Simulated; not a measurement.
Reactions of `[GaH2][SiH2][SnH3]`.

Calculated with an electronic-structure code (gas phase, PBE0-D4/def2-TZVP geometries, no zero-point term in ΔE). CCSD(T)/CBS is the MP2 limit (def2-TZVPP, def2-QZVPP) plus CCSD(T) − MP2 in def2-TZVPP, frozen cores. This one scheme is used for every species, atoms too. For atomizations the MP2-based limit and the directly extrapolated one differ by several kJ/mol either way, and by 10 to 25 for some Ge, Se and Sn compounds, so smaller differences from it don't rank the levels. Functionals use def2-TZVPP. Open shells (•) are unrestricted, without spin–orbit coupling. Spin–orbit coupling would lower the free atoms: a little for Si; clearly for Ga; strongly for Sn. def2 core potentials past Kr. For Ga, Sn outer-core shells are correlated without core-valence functions, so the limit isn't a true one: a few kJ/mol of doubt a bond, and 10 to 20 or more in all where bonds break to atoms. Scalar relativity is left out up to krypton. One conformer a species, not always the lowest. Close contacts that the SMILES don't draw, and that count in the energies: O···Ga 2.33 Å in `C[B]([GaH2])CO`.

```tsv
reaction	PBE0-D4 (kcal/mol)	ωB97X-V (kcal/mol)	MP2/CBS(def2) (kcal/mol)
`[GaH2][SiH2][SnH3]` + `O[SiH](O)F` → `O[SiH](F)[O][SnH3]` + `[SiH3][GaH2]`	3.0	-1.8	0.1
`[GaH2][SiH2][SnH3]` + `N[SiH3]` → `[SiH3][NH][SnH3]` + `[SiH3][GaH2]`	11.7	7.9	8.7
`[GaH2][SiH2][SnH3]` + CH₃NH₂ → `C[NH][GaH2]` + `[SiH3][SnH3]`	-4.2	-7.4	-8.5
`[GaH2][SiH2][SnH3]` + `CBCO` → `C[B]([GaH2])CO` + `[SiH3][SnH3]`	6.8	5.1	5.2
`[GaH2][SiH2][SnH3]` → Ga• + 7 H• + Si• + Sn•	560.6	578.7	559.0
`[GaH2][SiH2][SnH3]` + CH₃NH₂ → `N[CH2][SnH3]` + `[SiH3][GaH2]`	18.8	16.2	17.0
`[GaH2][SiH2][SnH3]` + H₂S → `S[SiH2][GaH2]` + `[SnH4]`	-2.9	-4.2	-2.7
`[GaH2][SiH2][SnH3]` + H₂ → `[SiH3][GaH2]` + `[SnH4]`	6.1	3.1	8.5
`[GaH2][SiH2][SnH3]` + NH₃ → `N[SiH2][SnH3]` + `[GaH3]`	1.4	-2.4	-1.3
`[GaH2][SiH2][SnH3]` + `CCS` → `CC[S][SnH3]` + `[SiH3][GaH2]`	-2.3	-4.0	-4.7
```

Give the CCSD(T)/CBS values in the same order. (Best estimate.)

The program gave: -0.6, 8.5, -7.4, 5.1, 575.6, 16.9, -2.3, 6.4, -0.2, -3.9 kcal/mol.

Largest T1 diagnostic: 0.015, for `C[NH][GaH2]`.

Wall times of runs on species here (2 to 13 atoms): PBE0-D4/def2-TZVPP single point (21 runs), 0.05 to 4.9 s each on 2 to 4 threads, plus one NVIDIA H100 GPU for one of the runs; PBE0-D4/def2-TZVP vibrational analysis (20 runs), 0.15 s to 3.2 min each on 2 to 4 threads, plus one NVIDIA H100 GPU for one of the runs. They ran on various AMD EPYC, Arm Neoverse and Intel Xeon processors (where recorded). Some hosts and some GPUs were shared with other jobs. The program was a development build.
